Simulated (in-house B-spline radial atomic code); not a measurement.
Inner levels of neptunium as electrons are removed. A shift is the extra binding of the orbital against the neutral atom ([Rn] 5f4 6d1 7s2). The density at the nucleus is averaged over the nuclear charge. Computed with a radial B-spline atomic code at the basis-set limit: Dirac-Hartree-Fock, average of the configuration, finite nuclei.

```csv
ion,configuration,shift of 3d3/2 (eV),shift of 1s1/2 (eV),shift of 3d5/2 (eV),radius of 3d3/2 (bohr),radius of 1s1/2 (bohr),radius of 3d5/2 (bohr),Σ<r²> (bohr²)
Np24+,[Xe] 4f14 5d1,582.41,594.35,581.91,0.13317,0.01344,0.13861,9.2974
Np25+,[Xe] 4f14,621.89,635.35,621.31,0.13315,0.01344,0.13859,8.6101
Np26+,[Kr] 4d10 4f14 5s2 5p5,?,?,?,?,?,?,?
Np27+,[Kr] 4d10 4f14 5s2 5p4,708.08,729.44,707.32,0.1331,0.01344,0.13853,7.4825
Np28+,[Kr] 4d10 4f14 5s2 5p3,752.04,777.6,751.2,0.13307,0.01344,0.13851,6.9402
Np29+,[Kr] 4d10 4f14 5s2 5p2,796.58,826.5,795.64,0.13305,0.01344,0.13848,6.4115
Np30+,[Kr] 4d10 4f14 5s2 5p1,841.7,876.13,840.66,0.13302,0.013439,0.13845,5.8959
Np31+,[Kr] 4d10 4f14 5s2,?,?,?,?,?,?,?
Np32+,[Kr] 4d10 4f14 5s1,936,979.72,934.75,0.13296,0.013439,0.13839,4.9615
Np33+,[Kr] 4d10 4f14,985.17,1033.66,983.82,0.13293,0.013439,0.13835,4.5397
Np34+,[Kr] 4d10 4f13,1059.85,1106.69,1058.44,0.13286,0.013439,0.13828,4.3499
Np35+,[Kr] 4d10 4f12,1135.95,1181.18,1134.49,0.1328,0.013439,0.1382,4.1675
Np36+,[Kr] 4d10 4f11,1213.49,1257.13,1211.95,0.13273,0.013439,0.13812,3.9919
Np37+,[Kr] 4d10 4f10,?,?,?,?,?,?,?
Np38+,[Kr] 4d10 4f9,1372.8,1413.39,1371.08,0.13258,0.013439,0.13794,3.6599
Np39+,[Kr] 4d10 4f8,1454.55,1493.68,1452.72,0.13249,0.013439,0.13784,3.5028
Np40+,[Kr] 4d10 4f7,1537.69,1575.41,1535.74,0.1324,0.013439,0.13774,3.3512
Np41+,[Kr] 4d10 4f6,1622.21,1658.58,1620.13,0.13231,0.01344,0.13763,3.2049
Np42+,[Kr] 4d10 4f5,1708.09,1743.17,1705.86,0.13221,0.01344,0.13751,3.0635
```

Task: Fill in the row of Np26+.

Result: shift of 3d3/2 (eV): 664.69; shift of 1s1/2 (eV): 682.02; shift of 3d5/2 (eV): 664.02; radius of 3d3/2 (bohr): 0.13312; radius of 1s1/2 (bohr): 0.01344; radius of 3d5/2 (bohr): 0.13856; Σ<r²> (bohr²): 8.0389.

Task: Fill in the row of Np31+.

Result: shift of 3d3/2 (eV): 887.38; shift of 1s1/2 (eV): 926.49; shift of 3d5/2 (eV): 886.24; radius of 3d3/2 (bohr): 0.13299; radius of 1s1/2 (bohr): 0.013439; radius of 3d5/2 (bohr): 0.13842; Σ<r²> (bohr²): 5.3927.

Task: Fill in the row of Np37+.

Result: shift of 3d3/2 (eV): 1292.44; shift of 1s1/2 (eV): 1334.54; shift of 3d5/2 (eV): 1290.82; radius of 3d3/2 (bohr): 0.13265; radius of 1s1/2 (bohr): 0.013439; radius of 3d5/2 (bohr): 0.13803; Σ<r²> (bohr²): 3.8228.

Run times: 20 timed runs behind this took 0.64 to 2.2 s of wall time each (median 1 s), on one thread (processor not recorded).
